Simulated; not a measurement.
Tm II, 68 electrons, occupied as [Xe] 4f13 6s1 (the NIST ground configuration). All-electron calculation, scalar-relativistic Kohn-Sham, LDA (Slater exchange, Perdew-Wang correlation), spin-polarised, spherical densities, finite nucleus; open shells are filled with parallel spins first (spin-orbit coupling, left out, can overturn this in heavy ions); Fermi nuclear charge, rms radius 5.2256 fm. Program: a radial shooting solver on a logarithmic mesh with Libxc functionals.

Unscreened Slater integrals over Kohn-Sham orbitals (cm^-1). They are taken over the spin-up orbitals. Empty in this configuration: 5d.

F0(6s,6s): 56188
F0(6s,4f): 73077
G3(6s,4f): 2730.8
F0(6s,5p): 69795
G1(6s,5p): 5664.5
F0(6s,5s): 70999
G0(6s,5s): 2844.5
F0(6s,5d): 61562
G2(6s,5d): 23423
F0(4f,4f): 260300
F2(4f,4f): 119880
F4(4f,4f): 74527
F6(4f,4f): 53431
F0(4f,5p): 161570
F2(4f,5p): 54203
G2(4f,5p): 29407
G4(4f,5p): 22193
F0(4f,5s): 185260
G3(4f,5s): 34878
F0(4f,5d): 96434
F2(4f,5d): 19598
F4(4f,5d): 9127.3
G1(4f,5d): 10405
G3(4f,5d): 7552.6
G5(4f,5d): 5543.3
F0(5p,5p): 134550
F2(5p,5p): 71825
F0(5p,5s): 145660
G1(5p,5s): 95997
F0(5p,5d): 90216
F2(5p,5d): 37561
G1(5p,5d): 40992
G3(5p,5d): 24709
F0(5s,5s): 160730
F0(5s,5d): 93138
G2(5s,5d): 23117
F0(5d,5d): 72153
F2(5d,5d): 35323
F4(5d,5d): 22529

Derived for the open shells (J is the average intra-shell exchange parameter used in DFT+U). 4f: F4/F2 = 0.622, F6/F2 = 0.446, J = (286 F2 + 195 F4 + 250 F6)/6435 = 9662 cm^-1.

The calculation behind this took 0.49 s (wall time) on one thread of Intel Xeon Platinum 8259CL. The host was shared with other jobs, which can slow a run.
